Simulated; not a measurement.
The same ligand exchange along the group O, S, Se, Te.

Isolated molecules relaxed with PBE0-D4/def2-TZVP; ΔE leaves out vibrations. CCSD(T)/CBS is the MP2 limit (def2-TZVPP, def2-QZVPP) plus CCSD(T) − MP2 in def2-TZVPP, frozen cores. This one scheme is used for every species. DFT in def2-TZVPP. Elements past krypton have def2 core potentials. For Se, Te outer-core shells are correlated without core-valence functions, which leaves a few kJ/mol of doubt a bond. Scalar relativity is left out up to krypton. One conformer a species, not always the lowest.

| reaction | HF/CBS(def2) (kJ/mol) | ωB97X-V (kJ/mol) | r2SCAN-D4 (kJ/mol) | MP2/CBS(def2) (kJ/mol) |
| --- | --- | --- | --- | --- |
| `BO` + `CCN[SiH2]Cl` → `BN(CC)[SiH2]Cl` + H₂O | 25 | 11 | 10 | -1 |
| `BS` + `CCN[SiH2]Cl` → `BN(CC)[SiH2]Cl` + H₂S | -34 | -36 | -31 | -39 |
| `B[SeH]` + `CCN[SiH2]Cl` → `BN(CC)[SiH2]Cl` + H₂Se | -43 | -45 | -40 | -43 |
| `B[TeH]` + `CCN[SiH2]Cl` → `BN(CC)[SiH2]Cl` + H₂Te | -60 | -62 | -54 | -54 |

Question: Give the CCSD(T)/CBS values in the same order. (Estimate.)

Answer: the program gave: 2, -39, -43, -56 kJ/mol.

Largest T1 diagnostic: 0.015, for `B[TeH]`.

Wall-clock times of runs on species here: MP2/def2-QZVPP single point (2 runs), 4.2 to 30 s each. They ran on 2 to 4 threads of AMD EPYC 7R13 or Intel Xeon at 2.8 GHz, plus one NVIDIA H100 GPU for one of the runs. Shared hosts and GPUs; development build.
